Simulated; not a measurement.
Starting geometry of a relaxation: S4Si2, start arrangement: trigonal prism, atoms in the order S-S-S-Si-Si-S.

```xyz
6

S      1.2068     0.0000     1.0451
S      1.2068     0.0000    -1.0451
S     -0.6034     1.0451     1.0451
Si    -0.6034     1.0451    -1.0451
Si    -0.6034    -1.0451     1.0451
S     -0.6034    -1.0451    -1.0451
```
Charge 0, spin multiplicity 1.

### Question
Describe the outcome of relaxing it with PBE0-D3(BJ)/def2-TZVP, restricted.

### Answer
After 10 energy evaluations the energy has fallen by 126.0 kcal/mol and the atoms rearrange to a network that is three-dimensional, 8 bonds (2 S with 2 neighbours, 2 S with 3 neighbours, 2 Si with 3 neighbours). Against the start: No longer counted as bonds: S1–S2 (2.09 → 3.30 Å). The end point (C2): minimum.

Final geometry:
```xyz
6

S      1.1493    -0.0996     1.6476
S      1.1493     0.0996    -1.6476
S     -0.4268     1.1580     1.1767
Si    -0.7225     1.0893    -1.2091
Si    -0.7225    -1.0893     1.2091
S     -0.4268    -1.1580    -1.1767
```

Another start of this set ends 21.0 kcal/mol lower at this level (S=[Si]1S[Si]2=[S][S]12; C1). The multiplicity was held at 1; other spin states were not compared, and one may lie lower. Bonds are judged by distance (1.2 times the sum of covalent radii, 1.32 for bridging hydrogen, 1.5 where pieces are held stiffly; atoms across a flat four-ring of two O, N, S or halogen bridges, and doubly bridged s-block atoms, are not joined).
